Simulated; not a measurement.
`B[SiH](C)CF` + `[NH2][ZnH]` → `[BH2][Zn][NH2]` + `C[SiH2]CF` at 700 K and 1 bar (formal exchange of groups at a B–Si bond).

Isolated molecules relaxed with PBE0-D4/def2-TZVP; ΔE leaves out vibrations. CBS: MP2 limit from def2 TZ/QZ plus the TZ coupled-cluster correction, frozen cores. Scalar relativity is left out up to krypton. One conformer a species, not always the lowest.

```tsv
species	CCSD(T)/CBS energy (Eh)	H − E (kJ/mol)	S (J/(mol·K))
`B[SiH](C)CF`	-494.54554	342.8	511.7
`[NH2][ZnH]`	-1834.88092	121.1	319.1
`[BH2][Zn][NH2]`	-1860.24610	173.7	398.7
`C[SiH2]CF`	-469.18360	292.7	438.2
```

H − E and S are ideal-gas, rigid-rotor, harmonic terms from PBE0-D4/def2-TZVP, for one conformer and one mirror image of each species. 1 Eh = 2625.50 kJ/mol, R = 8.31446 J/(mol·K).

By hand: ΔE, ΔH, ΔS and ΔG.

ΔE = (-1860.24610) + (-469.18360) − (-494.54554) − (-1834.88092) = -0.00324 Eh = -8.5 kJ/mol. Δ(H − E) = 173.7 + 292.7 − 342.8 − 121.1 = 2.5, so ΔH = -6.0 kJ/mol. ΔS = 398.7 + 438.2 − 511.7 − 319.1 = 6.1 J/(mol·K). ΔG = -6.0 − 700 × (6.1)/1000 = -10.3 kJ/mol.

By hand: the equilibrium constant, and the temperature at which ΔG would vanish if ΔH and ΔS stayed fixed.

log₁₀ K = −ΔG/(RT ln 10) = 0.8. ΔH and −TΔS have one sign here, so there is no such temperature.

TΔS isn't small against ΔH here. A doubt of 5 kJ/mol in ΔE shifts log₁₀ K by 0.4 here. Other conformers and mirror images would add mixing entropy, several J/(mol·K) or more a flexible species. These are equilibria of isolated gas molecules and say nothing of rates. Largest T1 diagnostic: 0.016 (customary marks: 0.02 for closed shells, 0.045 for open ones).

ΔS is within the doubt of such terms, so its sign, and with it that verdict, could turn.

Wall-clock times of runs on species here (5 to 13 atoms): PBE0-D4/def2-TZVP relaxation (4 runs), 9 to 51 s each; PBE0-D4/def2-TZVP vibrational analysis (4 runs), 24 s to 3.7 min each. They ran on 2 to 4 threads of Arm Neoverse V1 (where recorded). Some hosts were shared, and the program was a development build.
